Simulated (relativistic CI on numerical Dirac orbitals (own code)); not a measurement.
# Calculated levels, Fr

Method of calculation: Dirac-Coulomb-Breit CI, KLI orbitals optimised for each configuration, a model potential for QED, valence Slater integrals scaled by 0.85, P86 correlation energy added to each configuration (own radial code, finite nucleus).

CI space (outside the closed core [Rn]): 7s, 7p, 8p, 7d, 6d, 8s, 9s, 9p, 8d, 10s, 6f, 5g, 10p, 5f, 9d, 10d. Levels of other configurations are missing.

The lowest level is 7s 2S_1/2, with 100 % of that term; Hund's rules for 7s give 2S with J = 1/2, in agreement.

```
No.  Configuration  Term    J  E (cm⁻¹)    %  Next component (%)  Landé g
  1             7s    2S  1/2       0.0  100                        2.002
  2             7p   2P°  1/2   11162.5  100                        0.666
  3             7p   2P°  3/2   12306.4  100                        1.334
  4             6d    2D  5/2   15768.2   99             1 7d 2D    1.200
  5             6d    2D  3/2   16071.0  100                        0.800
  6             8s    2S  1/2   18424.3  100                        2.002
  7             8p   2P°  1/2   22038.7  100                        0.666
  8             8p   2P°  3/2   22407.9  100                        1.334
  9             7d    2D  5/2   23262.6   99             1 6d 2D    1.200
 10             7d    2D  3/2   23393.0  100                        0.800
 11             5f   2F°  7/2   24134.8  100                        1.143
 12             5f   2F°  5/2   24137.7  100                        0.857
 13             9s    2S  1/2   24541.8  100                        2.002
 14             9p   2P°  1/2   26241.1  100                        0.666
 15             9p   2P°  3/2   26391.5  100                        1.334
 16             8d    2D  5/2   26617.2  100                        1.200
 17             8d    2D  3/2   26790.8   99             1 9d 2D    0.800
 18             6f   2F°  7/2   27262.6  100                        1.143
 19             6f   2F°  5/2   27265.1  100                        0.857
 20            10s    2S  1/2   27436.1  100                        2.002
 21             5g    2G  9/2   28275.5  100                        1.111
 22             5g    2G  7/2   28275.5  100                        0.889
 23            10p   2P°  1/2   28376.9  100                        0.666
 24            10p   2P°  3/2   28443.9  100                        1.334
 25             9d    2D  5/2   28502.3   99                        1.200
 26             9d    2D  3/2   28645.1   98            1 10d 2D    0.800
 27            10d    2D  5/2   29663.3  100                        1.200
 28            10d    2D  3/2   29779.8   99             1 9d 2D    0.800
```

Energies count from the lowest computed level; ° marks odd parity.

The mean weight of the leading LS term, summed over parents, in these 28 levels is 100 %, and that of the leading jj configuration (from the same eigenvectors) 100 %.

For a near-neutral ion this model can misplace configurations by up to about 10,000 cm⁻¹ (more where the count of f electrons changes) and terms by 10 to 25 % of their spread. Rates follow the energies as ν³ (E1, M1) or ν⁵ (E2), so they and the lifetimes can be off by large factors. The fine structure of a lone outer electron comes out too small, for d and f at times inverted, and misplaced configurations move strength between like terms. 4 of the 4 excited levels that our extract of the measured tables holds in this range could be paired (the sources list more); they are missed by 1254 cm⁻¹ on average and 1618 at most, and levels without a partner can miss by more.

Timing: the run behind this took 3.8 s (wall time) on one thread (processor not recorded).
